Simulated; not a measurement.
Species: neutral copernicium. Configuration: [Rn] 5f14 6d8 7s2 7d2 (a chosen configuration; the ground configuration is not known). All-electron calculation, scalar-relativistic Kohn-Sham, SOGGA, spin-unpolarised, spherical densities, point nucleus. Program: a radial shooting solver on a logarithmic mesh with Libxc functionals.

Normalised radial functions P(r) = r R(r), r in bohr:

r	5d	6s	5f
0.001771	0.0004	0.1889	0.0000
0.002518	0.0009	0.2005	0.0000
0.003552	0.0022	0.1970	0.0000
0.005011	0.0053	0.1688	0.0001
0.007068	0.0125	0.1052	0.0002
0.00997	0.0288	0.0004	0.0006
0.01406	0.0644	-0.1343	0.0019
0.01984	0.1360	-0.2534	0.0063
0.02798	0.2641	-0.2702	0.0192
0.03947	0.4515	-0.0989	0.0544
0.05612	0.6339	0.2260	0.1420
0.07917	0.6063	0.3898	0.3133
0.1117	0.1474	0.0633	0.5646
0.1575	-0.6090	-0.4745	0.7563
0.2222	-0.8786	-0.3008	0.5923
0.3134	-0.0043	0.5596	-0.1048
0.4421	1.2473	0.5418	-0.9773
0.6236	1.4704	-0.6643	-1.3290
0.8797	0.7735	-1.2888	-0.9953
1.251	0.1905	-0.7771	-0.4510
1.764	0.0212	-0.2108	-0.1267
2.489	0.0008	-0.0242	-0.0199
3.511	0.0000	-0.0009	-0.0014
4.952	0.0000	0.0000	0.0000
6.985	0.0000	0.0000	0.0000
9.853	0.0000	0.0000	0.0000
13.9	0.0000	0.0000	0.0000
19.61	0.0000	0.0000	0.0000

5d: eigenvalue -286.82 eV, 2 radial nodes at r = 0.120, 0.314 bohr, <r> = 0.592 bohr, 90 % of the charge inside 0.853 bohr. 6s: eigenvalue -152.77 eV, 5 radial nodes at r = 0.00998, 0.0443, 0.116, 0.252, 0.524 bohr, <r> = 0.921 bohr, 90 % of the charge inside 1.29 bohr. 5f: eigenvalue -87.675 eV, 1 radial node at r = 0.301 bohr, <r> = 0.709 bohr, 90 % of the charge inside 1.07 bohr.

Time and hardware: the run behind this needed 0.26 s of wall time on one thread (processor not recorded).
